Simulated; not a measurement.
Excited configurations of Bk: one electron is placed in a higher orbital outside [Rn] 5f9 7s1. The ground configuration is [Rn] 5f9 7s2. All-electron calculation, Dirac Kohn-Sham, PBE, spin-unpolarised, spherical densities, point nucleus; open shells fill j = l - 1/2 first. Program: a radial shooting solver on a logarithmic mesh with Libxc functionals. Excitation = E - E(ground); binding = E(ion) - E, where the ion is the core of charge +1; n* = 1/sqrt(2 binding) in atomic units, and the quantum defect is n - n*.

| outer orbital | excitation (eV) | binding (eV) | n* | <r> (bohr) |
|---|---|---|---|---|
| 6d3/2 | 2.817 | 3.715 | 1.914 | 3.880 |
| 6f5/2 | 5.607 | 0.925 | 3.836 | 16.93 |
| 7p1/2 | 2.704 | 3.828 | 1.885 | 5.288 |
| 7d3/2 | 5.082 | 1.451 | 3.063 | 11.92 |
| 7f5/2 | 5.886 | 0.646 | 4.588 | 28.58 |

The Delta-SCF ionisation energy is 6.532 eV (NIST Atomic Spectra Database: 6.198 eV, measured). Self-interaction in the functional shifts the binding energies and quantum defects, so they are the method's values and not measured ones. Spin polarisation and multiplet splitting are left out, so open shells lie too high by an amount that depends on their filling.

Beside tabulated values, note that spin-unpolarised runs miss the spin-polarisation part of the exchange energy of open shells.

Run times: 7 timed runs behind this took 0.25 to 0.34 s of wall time each (median 0.28 s), on one thread (processor not recorded).
